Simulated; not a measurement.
The gradient vanishes at this geometry of Al(Me)(OH)2.

```xyz
9

Al     0.3202     0.0000     0.0000
C     -1.5882    -0.0002     0.0000
H     -2.6689    -0.0003     0.0000
H     -1.1911     1.0277     0.0000
H     -1.1909    -1.0280     0.0000
O      1.0992    -1.5250     0.0000
H      2.0605    -1.6164     0.0000
O      1.0988     1.5252     0.0000
H      2.0602     1.6169     0.0000
```
Charge 0, spin multiplicity 1.

Task: A frequency calculation with PBE/def2-TZVP, restricted as run follows. What does it show?

Result: Saddle of order 3, 1268i, 210i, 90i cm⁻¹. Vibrational wavenumbers (cm⁻¹): 1268i, 210i, 90i, 216, 226, 237 (the lowest ones). The lowest imaginary mode moves mainly H4, H5. Stepping along it and relaxing lowers the energy by 60.2 kcal/mol: the bonds are kept (that point against this one: sorted bond angles differing by up to 69°), and the point group is then Cs (very flat minimum (lowest mode 6 cm⁻¹; its symmetry is not resolved)). Another start of this set ends 0.18 kcal/mol lower than the final point (same bonds; that end against this one: another conformation, H–O–Al–O torsions 0/180° against 1°; Cs). The drop is so large because the methyl carbon is planar at the saddle and becomes tetrahedral on relaxing.
